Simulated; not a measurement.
Values are calculated unless marked as measured or tabulated.
The seaborgium ion Sg+, 105 electrons, occupied as [Rn] 5f14 6d3 7s2. Code: a radial shooting solver on a logarithmic mesh with Libxc functionals. Model: scalar-relativistic Kohn-Sham, r2SCAN, spin-unpolarised, spherical densities, finite nucleus; meta-GGA in the generalised Kohn-Sham scheme; Fermi nuclear charge, rms radius 5.97 fm (estimated from 0.836 A^(1/3) + 0.57 fm).

Radial electron density D(r) = 4 pi r^2 rho(r):

| r (bohr) | D(r) (e/bohr) |
|---|---|
| 0.001036 | 50.53 |
| 0.001206 | 59.20 |
| 0.001416 | 69.44 |
| 0.001648 | 80.16 |
| 0.001934 | 92.36 |
| 0.002251 | 104.6 |
| 0.002642 | 117.7 |
| 0.003076 | 129.9 |
| 0.003609 | 141.7 |
| 0.004202 | 151.1 |
| 0.004931 | 158.4 |
| 0.00574 | 161.9 |
| 0.006736 | 161.7 |
| 0.007842 | 158.0 |
| 0.009203 | 151.3 |
| 0.01071 | 144.3 |
| 0.01257 | 139.0 |
| 0.01475 | 139.3 |
| 0.01718 | 147.1 |
| 0.02016 | 163.5 |
| 0.02346 | 184.3 |
| 0.02754 | 205.3 |
| 0.03206 | 217.1 |
| 0.03762 | 215.1 |
| 0.04379 | 200.6 |
| 0.05139 | 181.4 |
| 0.05983 | 172.3 |
| 0.07021 | 181.0 |
| 0.08174 | 201.2 |
| 0.09592 | 215.5 |
| 0.1117 | 206.1 |
| 0.131 | 175.0 |
| 0.1525 | 148.0 |
| 0.179 | 144.4 |
| 0.2084 | 159.0 |
| 0.2446 | 163.5 |
| 0.2847 | 139.7 |
| 0.3341 | 98.41 |
| 0.3921 | 69.06 |
| 0.4565 | 62.11 |
| 0.5357 | 63.88 |
| 0.6236 | 60.05 |
| 0.7318 | 48.57 |
| 0.8519 | 36.49 |
| 0.9997 | 26.47 |
| 1.164 | 19.34 |
| 1.366 | 13.28 |
| 1.59 | 8.767 |
| 1.866 | 5.490 |
| 2.172 | 3.597 |
| 2.549 | 2.379 |
| 2.968 | 1.557 |
| 3.482 | 0.8825 |
| 4.054 | 0.4298 |
| 4.758 | 0.1586 |
| 5.539 | 0.04731 |
| 6.5 | 0.009722 |
| 7.566 | 0.001559 |
| 8.879 | 0.0001545 |

D(r) has 5 maxima, at r = 0.00617, 0.0342, 0.0982, 0.233, 0.540 bohr, and minima at 0.0136, 0.0603, 0.168, 0.453 bohr, inside which lie 1.80, 10.60, 30.23, 62.82 electrons.

The run behind this took 0.13 s (wall time) on one thread (processor not recorded).
